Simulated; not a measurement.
Computed with an electronic-structure code on PBE0-D4/def2-TZVP structures; ΔE is electronic, products minus reactants. CBS: MP2 limit from def2 TZ/QZ plus the TZ coupled-cluster correction, frozen cores. This one scheme is used for every species. DFT in def2-TZVPP. For Ga outer-core shells are correlated without core-valence functions, which leaves a few kJ/mol of doubt a bond. Scalar relativity is left out up to krypton. Each species was taken in one conformer, which may not be the lowest.

Consider the hydrogenolysis of a Ga–S bond: `[SiH3][CH2][GaH][SH]` + H₂ → `[SiH3][CH2][GaH2]` + H₂S.

Q: Is it downhill or uphill in electronic energy at CCSD(T)/CBS, and by how much? (Best estimate.)

A: the program gave: Uphill: ΔE = +91.4 kJ/mol.

Q: What do these levels give: PBE-D4, PBE0-D4, SCS-MP2/def2-TZVPP, CCSD(T)/def2-TZVPP, SCS-MP2/def2-QZVPP, HF/CBS(def2)? (Estimate.)

A: The calculation gave: PBE-D4 92.0, PBE0-D4 89.0, SCS-MP2/def2-TZVPP 87.9, CCSD(T)/def2-TZVPP 87.0, SCS-MP2/def2-QZVPP 89.7, HF/CBS(def2) 65.5 kJ/mol.

Largest T1 diagnostic among the species: 0.013.

The D4 term adds +10.2 kJ/mol with B3LYP and +5.8 kJ/mol with PBE0; it sums over pairs of atoms, weighted by their polarisabilities, and B3LYP, whose exchange is more repulsive, gets the larger term. In def2-TZVPP, CCSD(T) changes the Hartree–Fock value by +19.7 kJ/mol (the triples alone add +5.7 kJ/mol) and MP2 changes it by +29.0 kJ/mol.

B3LYP here is the variant with VWN-RPA as its local correlation; programs differ in this.

Wall-clock times of runs on species here (2 to 11 atoms): PBE-D4/def2-TZVPP single point (4 runs), 0.1 to 4 s each; CCSD(T)/def2-TZVPP single point (4 runs), 0.1 s to 2.6 min each. They ran on 2 to 4 threads of Arm Neoverse V1 or Arm Neoverse V2 (where recorded). Some hosts were shared, and the program was a development build.
